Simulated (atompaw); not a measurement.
**Plane-wave convergence, PAW (atompaw) potential for C (Z = 6)**

```json
{
 "Element": "C (Z = 6)",
 "Generator": "atompaw 4.2.0.5",
 "Type": "PAW",
 "Functional": "PBE",
 "Relativity": "scalar-relativistic",
 "Frozen core": "[He]",
 "Valence charge": "4",
 "Reference configuration": "2s2 2p2",
 "Partial waves": "2s (bound): rc 1.35 bohr; 2s channel at -0.15 Ry: rc 3.00 bohr; 2p (bound): rc 3.00 bohr; 2p channel at 2.65 Ry: rc 3.00 bohr",
 "Local potential": "bessel scheme, radius 1.95 bohr",
 "Core correction": "smooth core density matched at 2.50 bohr",
 "Augmentation charge": "sinc compensation charge, radius 2.90 bohr; PAW radius 3.00 bohr; waves and projectors: custom rrkj gramschmidtortho"
}
```

The pseudo-atom Hamiltonian at the reference potential is diagonalised in spherical Bessel functions j_l(qr) that vanish at 20 bohr, with q² up to the cutoff. All-electron valence levels (Ry): 2s -1.0107, 2p -0.3885.

Task: How do the lowest levels (Ry) of each channel move with the cutoff, and are there ghosts?

Result:

```tsv
cutoff (Ry)	s #1	s #2	p #1	p #2	d #1	f #1	f #2	Σ f·Δε (mRy)
8	-1.0080	-0.0134	-0.3881	0.0325	0.0725	0.1168	0.2520	6.3
10	-1.0098	-0.0143	-0.3884	0.0325	0.0725	0.1168	0.2520	1.9
12	-1.0104	-0.0143	-0.3884	0.0324	0.0725	0.1168	0.2520	0.8
15	-1.0105	-0.0143	-0.3885	0.0324	0.0725	0.1168	0.2520	0.5
18	-1.0105	-0.0144	-0.3885	0.0324	0.0725	0.1168	0.2520	0.4
400	-1.0107	-0.0144	-0.3885	0.0324	0.0725	0.1168	0.2520	0.0
```

Result: no extra level below or beside the all-electron valence levels (s, p, d, f tested); 10 mRy is reached at 8 Ry and 1 mRy at 12 Ry.

The atompaw run behind this took 1.9 s (wall time) on one thread (processor not recorded).
